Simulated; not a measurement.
Ligand exchange: C4H10BF + Sc(CH3)2(OH) → C4H11BO + Sc(CH3)2F

Gas-phase species: C4H10BF `CCB(F)CC`, singlet; Sc(CH3)2(OH), singlet; C4H11BO `CCB(O)CC`, singlet; Sc(CH3)2F, singlet. The partners trade F for OH: B–F and Sc–OH bonds give way to B–OH and Sc–F.

Shapes, held fixed at every level: PBE0-D4/def2-TZVP. Flexible molecules stand in one conformer, not always the lowest. Programs: an electronic-structure code. Electronic energies: no zero-point or thermal term.

Problem. Estimate ΔE of this reaction.

Solution. The highest level, CCSD(T)/def2-TZVPP, gives ΔE = -35.6 kJ/mol; the levels span -41.4 to -25.8. The column of differences is taken from that level and isn't an error. No measured value is set beside it here. Outer-core shells of Sc are correlated, in sets that cover them unevenly.

```
               level                    kind  ΔE (kJ/mol)  less CCSD(T)/def2-TZVPP
       HF/def2-TZVPP            Hartree–Fock        -25.8                     +9.8
    SPW92/def2-TZVPP                     LDA        -41.2                     -5.6
r2SCAN-D4/def2-TZVPP                meta-GGA        -40.3                     -4.7
  PBE0-D4/def2-TZVPP           global hybrid        -41.4                     -5.8
  wB97M-V/def2-TZVPP  range-separated hybrid        -38.0                     -2.4
        MP2/def2-SVP     perturbation theory        -39.7                     -4.1
      MP2/def2-TZVPP     perturbation theory        -35.7                     -0.1
  CCSD(T)/def2-TZVPP   coupled cluster or CI        -35.6                      0.0
```

Run times: 25 timed runs behind this (inputs of 10 to 17 atoms) took 1.1 s to 7.4 min of wall time each (median 4.2 s), on 4 to 8 threads of various Arm Neoverse and Intel Xeon processors. For example: PBE0-D4/def2-TZVPP single point (4 runs), 2.2 to 3.3 s each; CCSD(T)/def2-TZVPP single point (4 runs), 1.8 to 7.4 min each. This isn't a like-for-like benchmark. The hosts were shared, and the program was a development build.
